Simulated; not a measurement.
Born–Oppenheimer molecular dynamics of C4H10OSi (16 atoms, charge 0, multiplicity 1). It starts at the highest image of a converged band. Of that band: Neighbouring images differ by up to 1.5 eV, so the band resolves the path poorly. A vibrational analysis at the climbing image gives one clearly imaginary mode, 1646i cm⁻¹: a first-order saddle point.

Method: RKS r2SCANh-D4/STO-3G.

* ensemble: NVE (velocity Verlet)
* time step: 0.5 fs
* steps asked: 110
* starting velocities drawn for: 100 K
* seed: 6446

First frame:

```xyz
16
Properties=species:S:1:pos:R:3
C -1.265 -0.970 -0.973
C 0.013 -0.708 -0.164
C 0.627 -1.866 0.488
O 1.860 -1.450 1.033
C 0.694 0.652 -0.374
Si -0.195 2.097 0.440
H -1.686 -1.946 -0.704
H -1.021 -0.979 -2.045
H -2.020 -0.189 -0.809
H -0.387 -1.232 1.055
H 2.145 -2.264 1.572
H 1.715 0.573 0.021
H 0.770 0.835 -1.455
H -1.521 2.244 -0.106
H -0.296 1.866 1.859
H 0.544 3.313 0.206
```

(1) What does the run give?

(2) What happens to the structure?

(3) How do temperature and energy run in time?

## Answers

(1) All steps were run.

```
steps done                                               : 110
time covered                                             : 55 fs
mean temperature over the second half                    : 923 K
spread of the potential energy over the second half      : 42.9 meV per atom
mean potential energy of the second half above the start : -93.2 meV per atom
```

The conserved energy stayed within 0.37 meV per atom of its start (net change -0.034 meV per atom), so the integration is sound. The system heated up, since it started high on the potential surface and ran downhill. A run of 0.055 ps of so small a system gives no equilibrium averages. The orbitals stay closed-shell, which can raise the energy where a bond breaks towards radicals; this wasn't checked here. Limits of this set-up: minimal basis.

(2) The step under study would form C2–H10 and break C3–H10. These pairs go: C2–H10 1.39 → 1.99 Å, C3–H10 1.32 → 1.16 Å. In the last frame they stand as before the step (other bonds may differ from the relaxed reactants and products). It ends as one piece, C4H10OSi. Pairs count as bonded within 1.25 times the sum of covalent radii (0.12 Å more for H–H). The details hang on the random start.

(3) 
```json
{"time (fs)": "0.0", "T (K)": "100", "potential energy less start (eV)": "0.000", "conserved less start (meV/atom)": "0.00"}
{"time (fs)": "4.5", "T (K)": "50", "potential energy less start (eV)": "0.091", "conserved less start (meV/atom)": "0.03"}
{"time (fs)": "9.0", "T (K)": "55", "potential energy less start (eV)": "0.083", "conserved less start (meV/atom)": "0.05"}
{"time (fs)": "13.5", "T (K)": "258", "potential energy less start (eV)": "-0.284", "conserved less start (meV/atom)": "0.10"}
{"time (fs)": "18.0", "T (K)": "1093", "potential energy less start (eV)": "-1.799", "conserved less start (meV/atom)": "-0.14"}
{"time (fs)": "22.5", "T (K)": "1329", "potential energy less start (eV)": "-2.226", "conserved less start (meV/atom)": "-0.09"}
{"time (fs)": "27.0", "T (K)": "1420", "potential energy less start (eV)": "-2.392", "conserved less start (meV/atom)": "-0.25"}
{"time (fs)": "31.5", "T (K)": "645", "potential energy less start (eV)": "-0.985", "conserved less start (meV/atom)": "0.06"}
{"time (fs)": "36.0", "T (K)": "353", "potential energy less start (eV)": "-0.457", "conserved less start (meV/atom)": "0.06"}
{"time (fs)": "40.5", "T (K)": "994", "potential energy less start (eV)": "-1.618", "conserved less start (meV/atom)": "-0.01"}
{"time (fs)": "45.0", "T (K)": "1325", "potential energy less start (eV)": "-2.219", "conserved less start (meV/atom)": "-0.10"}
{"time (fs)": "49.5", "T (K)": "1334", "potential energy less start (eV)": "-2.238", "conserved less start (meV/atom)": "-0.33"}
{"time (fs)": "54.0", "T (K)": "592", "potential energy less start (eV)": "-0.891", "conserved less start (meV/atom)": "-0.04"}
```

Run time: 7.6 min on 1 thread of Intel(R) Xeon(R) Platinum 8488C (Sapphire Rapids), on a shared host, peak memory 0.17 GiB.
